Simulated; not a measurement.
Isolated molecules relaxed with PBE0-D4/def2-TZVP; ΔE leaves out vibrations. CBS: MP2 limit from def2 TZ/QZ plus the TZ coupled-cluster correction, frozen cores. This one scheme is used for every species. DFT in def2-TZVPP. B3LYP here is the variant with VWN-RPA as its local correlation; programs differ in this. Each species was taken in one conformer, which may not be the lowest.

`CCC(=N)F` + `NBN` → `CCNBN` + `N=CF`  (substitution at a C–C bond)

`CCC(=N)F`:

Cartesian coordinates in Å:
```
C -0.993 -0.969 -0.295
C 0.178 -0.430 0.520
C 0.718 0.840 -0.030
N 0.731 1.947 0.542
F 1.213 0.672 -1.283
H -1.353 -1.904 0.137
H -0.700 -1.163 -1.328
H -1.822 -0.259 -0.302
H -0.114 -0.237 1.552
H 0.991 -1.164 0.530
H 1.151 2.667 -0.043
```

`NBN`:

Cartesian coordinates in Å:
```
N 0.558 -1.109 0.166
B -0.113 -0.043 -0.466
N -0.468 1.144 0.206
H 0.836 -1.114 1.131
H 0.803 -1.947 -0.327
H -0.395 -0.151 -1.627
H -0.945 1.893 -0.258
H -0.276 1.328 1.175
```

`CCNBN`:

Cartesian coordinates in Å:
```
C -1.151 -1.051 -1.430
C -1.156 -0.371 -0.072
N 0.165 -0.189 0.478
B 0.798 1.047 0.707
N 2.108 1.156 1.220
H -0.691 -2.042 -1.371
H -2.169 -1.180 -1.808
H -0.584 -0.461 -2.153
H -1.783 -0.948 0.622
H -1.615 0.617 -0.153
H 0.652 -1.053 0.663
H 0.194 2.053 0.455
H 2.693 0.376 1.463
H 2.540 2.047 1.380
```

`N=CF`:

Cartesian coordinates in Å:
```
N -0.618 0.163 -0.710
C 0.054 -0.037 0.315
F -0.536 -0.052 1.505
H -0.025 0.143 -1.534
H 1.126 -0.217 0.424
```

Task: Is it downhill or uphill in electronic energy at CCSD(T)/CBS, and by how much? (Estimate.)

Result: Computed: Uphill: ΔE = +62.2 kJ/mol.

Task: What do these levels give: PBE-D4, B3LYP-D4, ωB97X-V, B2PLYP, PBE, r2SCAN, B3LYP, HF/def2-TZVPP, CCSD(T)/def2-TZVPP, HF/def2-QZVPP, MP2/def2-QZVPP, CCSD/CBS(def2)? (An estimate is asked.)

Result: The calculation gave: PBE-D4 60.1, B3LYP-D4 60.1, ωB97X-V 62.1, B2PLYP 61.7, PBE 60.6, r2SCAN 65.9, B3LYP 60.6, HF/def2-TZVPP 61.5, CCSD(T)/def2-TZVPP 60.7, HF/def2-QZVPP 60.6, MP2/def2-QZVPP 64.0, CCSD/CBS(def2) 62.1 kJ/mol.

Largest T1 diagnostic among the species: 0.013.

Wall-clock times of runs on species here (5 to 14 atoms): PBE-D4/def2-TZVPP single point (4 runs), 0.8 to 2.3 s each on 2 to 4 threads; B3LYP-D4/def2-TZVPP single point (4 runs), 0.95 to 3.8 s each on 2 to 4 threads; wB97X-V/def2-TZVPP single point (4 runs), 2.4 to 6.5 s each on 2 to 4 threads; MP2/def2-QZVPP single point (3 runs), 16 to 27 s each on 2 to 4 threads; PBE0-D4/def2-TZVP vibrational analysis (3 runs), 18 s to 2 min each on 2 to 4 threads; CCSD(T)/def2-QZVPP single point, 5.7 min on 2 threads. They ran on Arm Neoverse V1 or Arm Neoverse V2 (where recorded). Some hosts were shared, so the times are rough. The program was a development build.
